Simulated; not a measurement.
## Nudged elastic band run: ClH₉NO₃SiTa

Input file:

```yaml
crystal:
  periodic: [false, false, false]
  atoms:
    - { symbol: Ta, position_ang: [-0.109016, -0.717237, 0.141508] }
    - { symbol: "N", position_ang: [1.854053, -0.910354, 0.005772] }
    - { symbol: H, position_ang: [2.491214, -0.860154, 0.806054] }
    - { symbol: H, position_ang: [2.356739, -1.113249, -0.863583] }
    - { symbol: O, position_ang: [0.001416, -0.242473, 2.00676] }
    - { symbol: H, position_ang: [-0.201521, 0.576297, 2.490233] }
    - { symbol: O, position_ang: [-0.371789, -0.711485, -1.754883] }
    - { symbol: H, position_ang: [-0.667604, -0.056473, -2.409092] }
    - { symbol: Cl, position_ang: [-1.181016, 1.473541, -0.007458] }
    - { symbol: O, position_ang: [-0.989647, -2.39636, 0.447988] }
    - { symbol: H, position_ang: [-1.015173, -2.848639, 1.31068] }
    - { symbol: Si, position_ang: [1.57425, 3.381901, -1.515269] }
    - { symbol: H, position_ang: [2.683804, 4.155226, -2.178655] }
    - { symbol: H, position_ang: [0.528669, 3.064913, -2.546049] }
    - { symbol: H, position_ang: [0.986258, 4.217108, -0.416028] }
    - { symbol: H, position_ang: [2.142864, 2.108737, -0.954378] }
basis:
  gaussian: { orbitals: def2-SVP }
hamiltonian:
  xc: pbe
neb:
  order_check: false
  images: 5
  f_tol: 0.05
  max_iterations: 60
  final_atoms:
    - { symbol: Ta, position_ang: [-0.99412723, 0.01428484, -0.31692552] }
    - { symbol: "N", position_ang: [2.99689599, 0.68352395, 1.14916607] }
    - { symbol: H, position_ang: [3.11869976, 1.06989164, 2.09506183] }
    - { symbol: H, position_ang: [3.78570305, 0.04375506, 0.98410099] }
    - { symbol: O, position_ang: [0.55957077, -0.27015551, 0.70986009] }
    - { symbol: H, position_ang: [1.52211625, 0.04683246, 0.90977418] }
    - { symbol: O, position_ang: [-2.18720335, 0.75399679, -1.63265143] }
    - { symbol: H, position_ang: [-2.21760807, 1.38619788, -2.36817913] }
    - { symbol: Cl, position_ang: [-2.25612871, 0.84752799, 1.4956579] }
    - { symbol: O, position_ang: [-1.08772239, -1.76771437, -1.02285393] }
    - { symbol: H, position_ang: [-0.5183055, -2.45103868, -0.62062414] }
    - { symbol: Si, position_ang: [0.75078302, 1.55300585, -1.63803061] }
    - { symbol: H, position_ang: [2.03016107, 0.83061589, -2.01524738] }
    - { symbol: H, position_ang: [0.25767465, 2.21535627, -2.90832936] }
    - { symbol: H, position_ang: [1.21272069, 2.6969002, -0.74910824] }
    - { symbol: H, position_ang: [3.11027101, 1.46831874, 0.49192867] }
  initial_path:
    images:
      - { positions_ang: [[-0.109016, -0.717237, 0.141508], [1.854053, -0.910354, 0.005772], [2.491214, -0.860154, 0.806054], [2.356739, -1.113249, -0.863583], [0.001416, -0.242473, 2.00676], [-0.201521, 0.576297, 2.490233], [-0.371789, -0.711485, -1.754883], [-0.667604, -0.056473, -2.409092], [-1.181016, 1.473541, -0.007458], [-0.989647, -2.39636, 0.447988], [-1.015173, -2.848639, 1.31068], [1.57425, 3.381901, -1.515269], [2.683804, 4.155226, -2.178655], [0.528669, 3.064913, -2.546049], [0.986258, 4.217108, -0.416028], [2.142864, 2.108737, -0.954378]] }
      - { positions_ang: [[-0.07270837, -0.47364358, 0.10153677], [2.0725543, -0.61000241, -0.00066808], [2.67607952, -0.74298185, 0.78814753], [2.58221116, -0.58203518, -0.84047939], [0.01047611, -0.14199361, 2.01813326], [-0.21079318, 0.10144237, 2.46087901], [-0.25745351, -0.48494954, -1.83581905], [-0.66974181, -0.28547442, -2.37597346], [-1.19272235, 1.70341169, -0.00813265], [-1.00153653, -2.17292346, 0.32375563], [-1.23033082, -2.47206423, 1.16059719], [1.35123938, 3.05203292, -1.43778394], [2.47515984, 3.46318178, -2.15994964], [0.29639956, 3.02054839, -2.40156418], [1.08710992, 3.93873424, -0.37080585], [2.1675578, 1.80801588, -0.85827314]] }
      - { positions_ang: [[-0.03640074, -0.23005015, 0.06156554], [2.29105561, -0.30965082, -0.00710817], [2.86094503, -0.62580969, 0.77024106], [2.80768331, -0.05082136, -0.81737579], [0.01953621, -0.04151422, 2.02950651], [-0.22006537, -0.37341226, 2.43152502], [-0.14311803, -0.25841409, -1.9167551], [-0.67187962, -0.51447584, -2.34285493], [-1.20442869, 1.93328238, -0.00880729], [-1.01342606, -1.94948691, 0.19952325], [-1.44548865, -2.09548945, 1.01051437], [1.12822876, 2.72216485, -1.36029888], [2.26651568, 2.77113755, -2.14124427], [0.06413012, 2.97618378, -2.25707935], [1.18796184, 3.66036047, -0.32558371], [2.1922516, 1.50729475, -0.76216828]] }
      - { positions_ang: [[-9.311e-05, 0.01354327, 0.02159431], [2.50955691, -0.00929923, -0.01354825], [3.04581055, -0.50863754, 0.75233459], [3.03315547, 0.48039245, -0.79427218], [0.02859632, 0.05896517, 2.04087977], [-0.22933755, -0.84826689, 2.40217103], [-0.02878254, -0.03187863, -1.99769115], [-0.67401743, -0.74347726, -2.30973639], [-1.21613504, 2.16315307, -0.00948194], [-1.02531559, -1.72605037, 0.07529088], [-1.66064647, -1.71891468, 0.86043156], [0.90521815, 2.39229677, -1.28281382], [2.05787152, 2.07909333, -2.12253891], [-0.16813932, 2.93181917, -2.11259453], [1.28881376, 3.38198671, -0.28036156], [2.2169454, 1.20657363, -0.66606343]] }
      - { positions_ang: [[-0.33143782, 0.01379046, -0.09124563], [2.67200327, 0.22164183, 0.37402319], [3.07010695, 0.01753886, 1.19991034], [3.28400466, 0.33484665, -0.20148112], [0.2055878, -0.05074172, 1.59720655], [0.35448038, -0.54990044, 1.90470541], [-0.74825614, 0.23007984, -1.87601124], [-1.18854765, -0.03358554, -2.3292173], [-1.5627996, 1.72461138, 0.49223134], [-1.04611786, -1.73993837, -0.29075739], [-1.27986615, -1.96295601, 0.36674633], [0.85373977, 2.11253313, -1.40121941], [2.0486347, 1.66293419, -2.08677507], [-0.02620133, 2.6929982, -2.37783947], [1.2634494, 3.15362454, -0.43661045], [2.5147206, 1.293822, -0.28006606]] }
      - { positions_ang: [[-0.66278252, 0.01403765, -0.20408558], [2.83444963, 0.45258289, 0.76159463], [3.09440335, 0.54371525, 1.64748608], [3.53485385, 0.18930085, 0.39130993], [0.38257928, -0.16044861, 1.15353332], [0.93829832, -0.25153399, 1.4072398], [-1.46772975, 0.49203831, -1.75433133], [-1.70307786, 0.67630617, -2.34869822], [-1.90946415, 1.28606968, 0.99394462], [-1.06692012, -1.75382637, -0.65680566], [-0.89908583, -2.20699735, -0.12693891], [0.80226139, 1.83276949, -1.51962501], [2.03939789, 1.24677504, -2.05101122], [0.11573666, 2.45417724, -2.64308442], [1.23808505, 2.92526237, -0.59285935], [2.81249581, 1.38107037, 0.10593131]] }
      - { positions_ang: [[-0.99412723, 0.01428484, -0.31692552], [2.99689599, 0.68352395, 1.14916607], [3.11869976, 1.06989164, 2.09506183], [3.78570305, 0.04375506, 0.98410099], [0.55957077, -0.27015551, 0.70986009], [1.52211625, 0.04683246, 0.90977418], [-2.18720335, 0.75399679, -1.63265143], [-2.21760807, 1.38619788, -2.36817913], [-2.25612871, 0.84752799, 1.4956579], [-1.08772239, -1.76771437, -1.02285393], [-0.5183055, -2.45103868, -0.62062414], [0.75078302, 1.55300585, -1.63803061], [2.03016107, 0.83061589, -2.01524738], [0.25767465, 2.21535627, -2.90832936], [1.21272069, 2.6969002, -0.74910824], [3.11027101, 1.46831874, 0.49192867]] }
```

Run as:

```bash
$ dft run input.yaml --threads 4 --pin off --max-ram 5120MiB --backend cpu --events-out ev --progress --plain --runs-dir out
```

Output, in part (warnings, iteration lines, the closing report on the highest movable image, with atoms numbered from 0):

```
NEB end point (image 0): max|allowed force component| = 2.647e-2 eV/Å (the criterion of neb.relax_end_points is 1.000e-2)
NEB end point (image 6): max|allowed force component| = 1.837e-2 eV/Å (the criterion of neb.relax_end_points is 1.000e-2)
NEB iter   1: max|band force component| = 9.650e1 eV/Å  barrier→ = 23.6314 eV  barrier← = 23.3613 eV  Δτ_max = 0.2000 Å  (278 SCF iters)
NEB iter   2: max|band force component| = 1.112e1 eV/Å  barrier→ = 5.2272 eV  barrier← = 4.9571 eV  Δτ_max = 0.2000 Å  (211 SCF iters)
NEB iter   3: max|band force component| = 6.875e0 eV/Å  barrier→ = 3.0737 eV  barrier← = 2.8036 eV  Δτ_max = 0.2000 Å  (188 SCF iters)
NEB iter   4: max|band force component| = 3.150e0 eV/Å  barrier→ = 2.3855 eV  barrier← = 2.1154 eV  Δτ_max = 0.2000 Å  (190 SCF iters)
NEB iter   5: max|band force component| = 4.253e0 eV/Å  barrier→ = 2.1766 eV  barrier← = 1.9065 eV  Δτ_max = 0.1003 Å  (194 SCF iters)
NEB iter   6: max|band force component| = 1.356e0 eV/Å  barrier→ = 1.8584 eV  barrier← = 1.5883 eV  Δτ_max = 0.2000 Å  (176 SCF iters)
NEB iter   7: max|band force component| = 1.154e0 eV/Å  barrier→ = 1.5163 eV  barrier← = 1.2462 eV  Δτ_max = 0.2000 Å  (188 SCF iters)
NEB iter   8: max|band force component| = 1.044e0 eV/Å  barrier→ = 1.3269 eV  barrier← = 1.0567 eV  Δτ_max = 0.2000 Å  (181 SCF iters)
NEB iter   9: max|band force component| = 6.533e-1 eV/Å  barrier→ = 1.1285 eV  barrier← = 0.8584 eV  Δτ_max = 0.2000 Å  (190 SCF iters)
NEB iter  10: max|band force component| = 4.270e-1 eV/Å  barrier→ = 1.0132 eV  barrier← = 0.7431 eV  CI = image 3  Δτ_max = 0.2000 Å  (184 SCF iters)
NEB iter  11: max|band force component| = 1.007e0 eV/Å  barrier→ = 0.9457 eV  barrier← = 0.6756 eV  CI = image 3  Δτ_max = 0.0998 Å  (182 SCF iters)
NEB iter  12: max|band force component| = 1.369e0 eV/Å  barrier→ = 0.9397 eV  barrier← = 0.6696 eV  CI = image 3  Δτ_max = 0.1002 Å  (185 SCF iters)
NEB iter  13: max|band force component| = 1.433e0 eV/Å  barrier→ = 0.9032 eV  barrier← = 0.6331 eV  CI = image 3  Δτ_max = 0.2000 Å  (164 SCF iters)
NEB iter  14: max|band force component| = 1.294e0 eV/Å  barrier→ = 0.8196 eV  barrier← = 0.5495 eV  CI = image 3  Δτ_max = 0.2000 Å  (184 SCF iters)
NEB iter  15: max|band force component| = 9.825e-1 eV/Å  barrier→ = 0.7312 eV  barrier← = 0.4611 eV  CI = image 3  Δτ_max = 0.2000 Å  (183 SCF iters)
NEB iter  16: max|band force component| = 1.394e0 eV/Å  barrier→ = 0.7078 eV  barrier← = 0.4376 eV  CI = image 4  Δτ_max = 0.2000 Å  (192 SCF iters)
NEB iter  17: max|band force component| = 1.419e0 eV/Å  barrier→ = 1.0579 eV  barrier← = 0.7878 eV  CI = image 2  Δτ_max = 0.2000 Å  (182 SCF iters)
NEB iter  18: max|band force component| = 9.168e-1 eV/Å  barrier→ = 1.0857 eV  barrier← = 0.8155 eV  CI = image 2  Δτ_max = 0.2000 Å  (183 SCF iters)
NEB iter  19: max|band force component| = 1.688e0 eV/Å  barrier→ = 1.4310 eV  barrier← = 1.1608 eV  CI = image 2  Δτ_max = 0.2000 Å  (185 SCF iters)
NEB iter  20: max|band force component| = 1.413e0 eV/Å  barrier→ = 1.6285 eV  barrier← = 1.3584 eV  CI = image 2  Δτ_max = 0.2000 Å  (179 SCF iters)
NEB iter  21: max|band force component| = 1.434e0 eV/Å  barrier→ = 1.8250 eV  barrier← = 1.5549 eV  CI = image 2  Δτ_max = 0.2000 Å  (183 SCF iters)
NEB iter  22: max|band force component| = 7.486e-1 eV/Å  barrier→ = 1.7515 eV  barrier← = 1.4814 eV  CI = image 2  Δτ_max = 0.2000 Å  (175 SCF iters)
NEB iter  23: max|band force component| = 1.115e0 eV/Å  barrier→ = 1.6960 eV  barrier← = 1.4259 eV  CI = image 2  Δτ_max = 0.1004 Å  (183 SCF iters)
NEB iter  24: max|band force component| = 3.209e-1 eV/Å  barrier→ = 1.6435 eV  barrier← = 1.3734 eV  CI = image 2  Δτ_max = 0.2000 Å  (174 SCF iters)
NEB iter  25: max|band force component| = 6.554e-1 eV/Å  barrier→ = 1.6033 eV  barrier← = 1.3332 eV  CI = image 2  Δτ_max = 0.1005 Å  (184 SCF iters)
NEB iter  26: max|band force component| = 2.457e-1 eV/Å  barrier→ = 1.5756 eV  barrier← = 1.3055 eV  CI = image 2  Δτ_max = 0.2000 Å  (169 SCF iters)
NEB iter  27: max|band force component| = 2.267e-1 eV/Å  barrier→ = 1.5373 eV  barrier← = 1.2672 eV  CI = image 2  Δτ_max = 0.2000 Å  (171 SCF iters)
NEB iter  28: max|band force component| = 1.708e-1 eV/Å  barrier→ = 1.4964 eV  barrier← = 1.2263 eV  CI = image 2  Δτ_max = 0.2000 Å  (176 SCF iters)
NEB iter  29: max|band force component| = 1.961e-1 eV/Å  barrier→ = 1.4625 eV  barrier← = 1.1924 eV  CI = image 2  Δτ_max = 0.1990 Å  (176 SCF iters)
NEB iter  30: max|band force component| = 3.848e-1 eV/Å  barrier→ = 1.4158 eV  barrier← = 1.1457 eV  CI = image 2  Δτ_max = 0.0998 Å  (184 SCF iters)
NEB iter  31: max|band force component| = 1.583e-1 eV/Å  barrier→ = 1.3909 eV  barrier← = 1.1208 eV  CI = image 2  Δτ_max = 0.1991 Å  (166 SCF iters)
NEB iter  32: max|band force component| = 1.476e-1 eV/Å  barrier→ = 1.3442 eV  barrier← = 1.0741 eV  CI = image 2  Δτ_max = 0.1000 Å  (172 SCF iters)
NEB iter  33: max|band force component| = 1.344e-1 eV/Å  barrier→ = 1.3185 eV  barrier← = 1.0484 eV  CI = image 2  Δτ_max = 0.1000 Å  (164 SCF iters)
NEB iter  34: max|band force component| = 1.276e-1 eV/Å  barrier→ = 1.2969 eV  barrier← = 1.0268 eV  CI = image 2  Δτ_max = 0.1001 Å  (165 SCF iters)
NEB iter  35: max|band force component| = 1.054e-1 eV/Å  barrier→ = 1.2764 eV  barrier← = 1.0063 eV  CI = image 2  Δτ_max = 0.1001 Å  (164 SCF iters)
NEB iter  36: max|band force component| = 1.241e-1 eV/Å  barrier→ = 1.2597 eV  barrier← = 0.9896 eV  CI = image 2  Δτ_max = 0.0500 Å  (163 SCF iters)
NEB iter  37: max|band force component| = 1.108e-1 eV/Å  barrier→ = 1.2516 eV  barrier← = 0.9814 eV  CI = image 2  Δτ_max = 0.0501 Å  (169 SCF iters)
NEB iter  38: max|band force component| = 9.489e-2 eV/Å  barrier→ = 1.2456 eV  barrier← = 0.9755 eV  CI = image 2  Δτ_max = 0.0509 Å  (167 SCF iters)
NEB iter  39: max|band force component| = 9.958e-2 eV/Å  barrier→ = 1.2401 eV  barrier← = 0.9700 eV  CI = image 2  Δτ_max = 0.0253 Å  (166 SCF iters)
NEB iter  40: max|band force component| = 8.755e-2 eV/Å  barrier→ = 1.2379 eV  barrier← = 0.9678 eV  CI = image 2  Δτ_max = 0.0250 Å  (168 SCF iters)
NEB iter  41: max|band force component| = 8.689e-2 eV/Å  barrier→ = 1.2359 eV  barrier← = 0.9658 eV  CI = image 2  Δτ_max = 0.0250 Å  (166 SCF iters)
NEB iter  42: max|band force component| = 8.372e-2 eV/Å  barrier→ = 1.2341 eV  barrier← = 0.9640 eV  CI = image 2  Δτ_max = 0.0250 Å  (168 SCF iters)
NEB iter  43: max|band force component| = 7.891e-2 eV/Å  barrier→ = 1.2325 eV  barrier← = 0.9624 eV  CI = image 2  Δτ_max = 0.0502 Å  (169 SCF iters)
NEB iter  44: max|band force component| = 7.652e-2 eV/Å  barrier→ = 1.2299 eV  barrier← = 0.9598 eV  CI = image 2  Δτ_max = 0.0501 Å  (167 SCF iters)
NEB iter  45: max|band force component| = 8.101e-2 eV/Å  barrier→ = 1.2280 eV  barrier← = 0.9579 eV  CI = image 2  Δτ_max = 0.0251 Å  (167 SCF iters)
NEB iter  46: max|band force component| = 6.894e-2 eV/Å  barrier→ = 1.2273 eV  barrier← = 0.9572 eV  CI = image 2  Δτ_max = 0.0251 Å  (172 SCF iters)
NEB iter  47: max|band force component| = 6.446e-2 eV/Å  barrier→ = 1.2268 eV  barrier← = 0.9567 eV  CI = image 2  Δτ_max = 0.0250 Å  (170 SCF iters)
NEB iter  48: max|band force component| = 8.617e-2 eV/Å  barrier→ = 1.2265 eV  barrier← = 0.9564 eV  CI = image 2  Δτ_max = 0.0125 Å  (172 SCF iters)
NEB iter  49: max|band force component| = 5.963e-2 eV/Å  barrier→ = 1.2264 eV  barrier← = 0.9563 eV  CI = image 2  Δτ_max = 0.0250 Å  (174 SCF iters)
NEB iter  50: max|band force component| = 5.306e-2 eV/Å  barrier→ = 1.2264 eV  barrier← = 0.9563 eV  CI = image 2  Δτ_max = 0.0250 Å  (169 SCF iters)
NEB iter  51: max|band force component| = 4.368e-2 eV/Å  barrier→ = 1.2263 eV  barrier← = 0.9562 eV  CI = image 2  Δτ_max = 0.0000 Å  (349 SCF iters)
Total energy: -29706.06349952 eV, -1091.6776981141 hartree
Atom 0 at    -0.035927    -0.201393    -0.072548 Å, force    -0.000482    -0.001731    -0.002007 eV/Å
Atom 1 at     2.047665    -0.525158    -0.399445 Å, force    -0.001020    -0.002124     0.001197 eV/Å
Atom 2 at     2.744258    -0.527154     0.353963 Å, force     0.000093    -0.000029    -0.000229 eV/Å
Atom 3 at     2.424701    -0.931118    -1.263035 Å, force     0.000077     0.000008    -0.000196 eV/Å
Atom 4 at     0.526783     0.471051     1.641552 Å, force     0.000327    -0.005195     0.005630 eV/Å
Atom 5 at     0.705254     1.334897     2.048339 Å, force    -0.000775     0.003587    -0.003997 eV/Å
Atom 6 at    -0.173433    -0.438654    -1.968877 Å, force     0.000962     0.008402     0.002092 eV/Å
Atom 7 at    -0.213519     0.106775    -2.771901 Å, force    -0.000556    -0.005305    -0.001449 eV/Å
Atom 8 at    -1.985845     1.181630    -0.024805 Å, force     0.000270     0.000016    -0.000546 eV/Å
Atom 9 at    -0.834573    -1.823735     0.533511 Å, force     0.001001    -0.002224    -0.001556 eV/Å
Atom 10 at    -1.258406    -2.034131     1.385531 Å, force    -0.000027     0.002161     0.001323 eV/Å
Atom 11 at     1.065596     2.501145    -0.950490 Å, force    -0.000775    -0.001656    -0.002689 eV/Å
Atom 12 at     2.452074     2.993411    -1.335639 Å, force    -0.000302    -0.000761    -0.000019 eV/Å
Atom 13 at     0.198163     2.842577    -2.140692 Å, force     0.000286     0.001023     0.001519 eV/Å
Atom 14 at     0.652140     3.396212     0.195835 Å, force     0.000261     0.000447     0.001486 eV/Å
Atom 15 at     1.768569     0.774944    -0.667699 Å, force     0.000660     0.003381    -0.000559 eV/Å
Dipole moment:     0.644789    -0.491176     0.190293 e Å
```

The run converged. The profile has 2 maxima (images 2, 4) with wells between them (image 3): this band takes more than one step, which may be the mechanism or a detour left from its start path. A vibrational analysis at the climbing image gives one clearly imaginary mode, 1083i cm⁻¹: a first-order saddle point. The orbitals stay closed-shell, which can raise the energy where a bond breaks towards radicals; this wasn't checked here.

Final band (atoms are numbered from 1 in the order of the input):

```tsv
image	path coordinate (Å)	energy (kcal/mol)	Ta1–N2 (Å)	Si12–H16 (Å)	Ta1–Si12 (Å)
0	0.00	0.0	1.98	1.50	4.73
1	2.02	2.1	1.99	1.51	4.04
2	4.04	28.3	2.13	1.89	3.05
3	7.32	6.5	2.40	2.88	2.74
4	10.60	15.8	3.58	3.14	2.68
5	13.87	9.2	4.12	3.19	2.68
6	17.15	6.2	4.30	3.18	2.68
```

Run time: 14 min on 4 threads of Arm Neoverse V1, on a shared host, peak memory 0.28 GiB.
